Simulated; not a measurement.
Db2+, 103 electrons, occupied as [Rn] 5f14 6d1.75 7s1 7p0.25 (fractional occupations, a model configuration). Method: scalar-relativistic Kohn-Sham, B86b exchange with PBE correlation, spin-unpolarised, spherical densities, finite nucleus; Fermi nuclear charge, rms radius 5.96 fm (estimated from 0.836 A^(1/3) + 0.57 fm); computed with a radial shooting solver on a logarithmic mesh with Libxc functionals.

Normalised radial functions P(r) = r R(r), r in bohr:

r,5d
0.000669,0.0000
0.001107,0.0001
0.001818,0.0003
0.00301,0.0010
0.004983,0.0037
0.008248,0.0131
0.01354,0.0434
0.02242,0.1321
0.03711,0.3308
0.06143,0.5748
0.1009,0.4132
0.167,-0.4998
0.2764,-0.6342
0.4576,0.9663
0.7575,1.2672
1.244,0.3483
2.059,0.0209
3.408,0.0002
5.642,0.0000
9.265,0.0000
15.34,0.0000

5d: eigenvalue -199.82 eV, 2 radial nodes at r = 0.131, 0.346 bohr, <r> = 0.675 bohr, 90 % of the charge inside 0.976 bohr.

Timing: the run behind this took 0.3 s (wall time) on one thread of Arm Neoverse N1. The host was shared with other jobs.
